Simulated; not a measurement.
Basis sets compared for Al4N4⁺ (the lowest doublet isomer of a short search). Total charge 1; doublet. Geometry PBE-D4/def2-SVP. The program on 4 threads of Intel Xeon 6975P-C on a shared host; times are rough, and most runs start from earlier orbitals.

```xyz
8

Al    2.543    0.793    0.002
Al   -0.419    0.495   -2.458
Al    0.737    0.570    2.491
Al   -1.966   -1.480    0.643
N     0.739    0.655   -0.736
N    -0.195   -0.083   -0.148
N    -0.231   -0.442    1.130
N    -1.208   -0.508   -0.925
```

Another isomer (doublet) lies 0.49 eV lower at r2SCAN-D4/def2-TZVP; other spin states weren't run for this one.

```csv
level,functions,energy (Eh),HOMO (eV),LUMO (eV),wall time
PBE-D4/def2-SVP,128,-1187.2290,-8.84,-8.47,2.3 s
PBE0-D4/def2-SVP,128,-1187.2792,-9.29,-8.01,3.2 s
```

Q: Estimate the rows for PBE-D4/def2-TZVP, PBE0-D4/def2-TZVP.

A: 
```csv
level,functions,energy (Eh),HOMO (eV),LUMO (eV),wall time
PBE-D4/def2-TZVP,272,-1187.8177,-8.85,-8.45,4.6 s
PBE0-D4/def2-TZVP,272,-1187.8643,-9.32,-7.98,13 s
```
